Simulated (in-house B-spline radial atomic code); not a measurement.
**Ionising No LXXXV (No84+) with different functionals**

Computed with a radial B-spline atomic code at the basis-set limit: scalar-relativistic (spin-free X2C) Hamiltonian, Fermi nucleus of rms radius 5.89892 fm, spin-polarised at highest spin, spherical fractional occupations for the functionals. The ionisation energy is the difference of two self-consistent energies, [Ne] 3s2 3p6 → [Ne] 3s2 3p5, without Breit or QED terms; ε is the level of the shell that loses the electron (its least bound occupied spin orbital). There is no spin-orbit coupling in this Hamiltonian.

Hybrids are left out here: with spherical fractional occupations of an open shell their exact exchange keeps a self-interaction that integer-occupation calculations don't have.

```csv
method,rung,ΔSCF (eV),-ε(3p) (eV)
LDA PW92,LDA,12920.0,12827.9
OLYP,GGA,12930.7,12839.4
PBE,GGA,?,?
BLYP,GGA,12924.1,12832.4
PW91,GGA,?,?
```

Q: What does PW91 give?

A: ΔSCF 12924.6 eV, and -ε(3p) = 12832.9 eV.

Q: What does PBE give?

A: ΔSCF 12923.6 eV, and -ε(3p) = 12832.0 eV.

Q: How do they compare with the NIST value?

A: NIST lists 12420 eV ± 200 (tabulated theory, ground level to ground level). Errors run from +500.0 to +510.7 eV. The correlated functionals all miss on the same side by more than they spread, so the cause is common to them (spin-orbit coupling, Breit-QED terms, multiplet and fine-structure energies, or a listed next ion that isn't the cheapest removal here) and closeness doesn't rank the functionals.

Run times: 5 timed runs behind this took 0.11 to 0.13 s of wall time each (median 0.12 s), on one thread (processor not recorded).
